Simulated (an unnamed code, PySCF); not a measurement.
2,3,3,3-tetrafluoropropene (C3H2F4), SMILES C=C(F)C(F)(F)F. Atoms are numbered in the order given.

```xyz
9

C      1.8981    -0.5591    -0.4321
C      0.9048     0.1231     0.1233
F      1.0993     1.1315     0.9759
C     -0.5675    -0.1197    -0.1088
F     -1.1882    -0.4195     1.0406
F     -1.1573     0.9735    -0.6122
F     -0.7592    -1.1309    -0.9646
H      1.6814    -1.3734    -1.1217
H      2.9344    -0.3077    -0.2008
```
Charge 0, spin multiplicity 1.

The structure is a stationary point at B3LYP-D3(BJ)/def2-SVP.

Two levels are set side by side: PBE-D3(BJ)/def2-SVP (unnamed code) and B3LYP-D3(BJ)/def2-SVP (unnamed code). Each level has its own optimised geometry; the coordinates shown are those of the second. Frequencies come from the Hessian of PySCF at each geometry. Differences are taken from unrounded values.

| quantity | B3LYP-D3(BJ) | PBE-D3(BJ) | PBE-D3(BJ) minus B3LYP-D3(BJ) |
|---|---|---|---|
| mean bond length (Å) | 1.296 | 1.305 | 0.008 |
| bond C1–C2 (Å) | 1.327 | 1.337 | 0.010 |
| bond C2–F3 (Å) | 1.335 | 1.341 | 0.006 |
| bond C2–C4 (Å) | 1.510 | 1.515 | 0.005 |
| bond C4–F5 (Å) | 1.340 | 1.351 | 0.011 |
| bond C4–F6 (Å) | 1.340 | 1.351 | 0.011 |
| bond C4–F7 (Å) | 1.339 | 1.348 | 0.010 |
| bond C1–H8 (Å) | 1.089 | 1.097 | 0.008 |
| bond C1–H9 (Å) | 1.091 | 1.099 | 0.008 |
| highest harmonic wavenumber (cm⁻¹) | 3293 | 3232 | -61 |
| mean harmonic wavenumber (cm⁻¹) | 1039 | 1005 | -33 |
| zero-point energy (kcal/mol) | 31.18 | 30.18 | -1.00 |

GGA bonds tend to be longer and softer than those of functionals with exact exchange. Differences between two approximate levels are no errors against the true value.
